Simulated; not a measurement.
Isolated molecules relaxed with PBE0-D4/def2-TZVP; ΔE leaves out vibrations. CBS: MP2 limit from def2 TZ/QZ plus the TZ coupled-cluster correction, frozen cores. This one scheme is used for every species. Functionals use def2-TZVPP. One conformer a species, not always the lowest.

Consider the cleavage of the B–B bond: `CB(N)B(O)Cl` + `BN` → `BNB(C)N` + `OBCl`.

Problem. Is it downhill or uphill in electronic energy at CCSD(T)/CBS, and by how much? (An estimate is asked.)

Solution. The program gave: Downhill: ΔE = -21.6 kcal/mol.

Problem. What do these levels give: LDA (SPW92), PBE0-D4, PBE, PBE0, LC-ωPBE, CCSD/CBS(def2)? (Estimate.)

Solution. The program gave: LDA (SPW92) -20.3, PBE0-D4 -20.4, PBE -19.1, PBE0 -20.6, LC-ωPBE -20.8, CCSD/CBS(def2) -22.1 kcal/mol.

Largest T1 diagnostic among the species: 0.013.

Leaving LDA and LC-ωPBE aside and taking each functional with its dispersion term where it has one, the values, not all of them listed here, spread over 4.1 kcal/mol, from BHLYP-D4 to PBE-D4. LDA lies −1.1 kcal/mol from PBE without D4. From r2SCAN to r2SCAN0 (25 % exact exchange), in def2-TZVPP and without D4, ΔE moves by −0.9 kcal/mol.

Wall-clock times of runs on species here (5 to 13 atoms): PBE-D4/def2-TZVPP single point (4 runs), 0.7 to 3.6 s each; PBE0-D4/def2-TZVP vibrational analysis (4 runs), 9 s to 3.6 min each. They ran on 2 to 4 threads of Arm Neoverse V1 (where recorded). Some hosts were shared, and the program was a development build.
